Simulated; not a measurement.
Start from `C[SiH]([SiH3])BN` and change one atom or group to get `C[SiH]([SiH3])[SiH3]`.

PBE0-D4/def2-TZVP geometries, multiplicity 1. Each molecule was computed in one conformer, which needn't be the lowest.

```
                               property  `C[SiH]([SiH3])BN`
HOMO–LUMO gap (ωB97M-V/def2-TZVPP) / eV               10.47
      HOMO energy (PBE/def2-TZVPP) / eV               -6.19
  HOMO–LUMO gap (B3LYP/def2-TZVPP) / eV                6.24
      LUMO energy (PBE/def2-TZVPP) / eV               -1.59
  HOMO energy (ωB97M-V/def2-TZVPP) / eV               -9.35
     LUMO energy (PBE0/def2-TZVPP) / eV               -0.71
```

Question: What does the change do to each property? (An estimate is asked.)

Answer: the program gave:
```
                               property  `C[SiH]([SiH3])[SiH3]`  shift
HOMO–LUMO gap (ωB97M-V/def2-TZVPP) / eV                   11.11   0.64
      HOMO energy (PBE/def2-TZVPP) / eV                   -6.66  -0.47
  HOMO–LUMO gap (B3LYP/def2-TZVPP) / eV                    7.12   0.88
      LUMO energy (PBE/def2-TZVPP) / eV                   -1.05   0.54
  HOMO energy (ωB97M-V/def2-TZVPP) / eV                   -9.69  -0.34
     LUMO energy (PBE0/def2-TZVPP) / eV                   -0.25   0.46
```

With PBE0 the HOMO falls by 0.41 eV and the LUMO rises by 0.46 eV, so the gap widens by about 0.87 eV. PBE moves the HOMO by -0.47 eV and ωB97M-V by -0.34 eV.

B3LYP here is the variant with VWN-RPA as its local correlation; programs differ in this.

Positive LUMOs are unbound, so they and the gaps depend on the basis.

Wall times of runs on species here (14 to 15 atoms): PBE0-D4/def2-TZVPP single point (2 runs), 4 to 4.3 s each; B97M-V/def2-TZVPP single point, 9.5 s; wB97M-V/def2-TZVPP single point (2 runs), 14 to 16 s each; PBE0-D4/def2-TZVP relaxation (2 runs), 22 to 26 s each; PBE0-D4/def2-TZVP vibrational analysis, 3.7 min. They ran on 4 threads of Arm Neoverse V2 (where recorded). Some hosts were shared with other jobs. The program was a development build.
